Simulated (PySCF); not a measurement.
**Radial density of Ac(65+) (actinium, charge +65)**

UHF, [Ar] 3d6, high-spin 5D determinant. Calculation: PySCF 2.14, in an even-tempered Gaussian basis (17 s from 20 bohr⁻², ratio 2.5; 13 p from 26 bohr⁻², ratio 2.5; 7 d from 26 bohr⁻², ratio 2.5; 4 f from 96 bohr⁻², ratio 2.7; 3 g from 140 bohr⁻², ratio 2.7); scalar relativity by spin-free X2C-1e.

| r (bohr) | 4πr²ρ (e/bohr) | 4πr²(ρα − ρβ) |
| --- | --- | --- |
| 0.0120 | 123.0 | 0.0144 |
| 0.0202 | 110.6 | 0.2150 |
| 0.0340 | 152.9 | 1.9947 |
| 0.0573 | 141.6 | 11.3703 |
| 0.0963 | 102.2 | 29.8642 |
| 0.162 | 93.40 | 21.8833 |
| 0.272 | 8.753 | 1.8757 |
| 0.458 | 0.03453 | 0.0089 |

Densities and radii are taken from the X2C orbitals without a picture-change correction, which distorts them close to the nucleus.

Spin-orbit coupling is strong in this species (close to jj coupling), so the high-spin LS determinant is a model state, not a physical level.
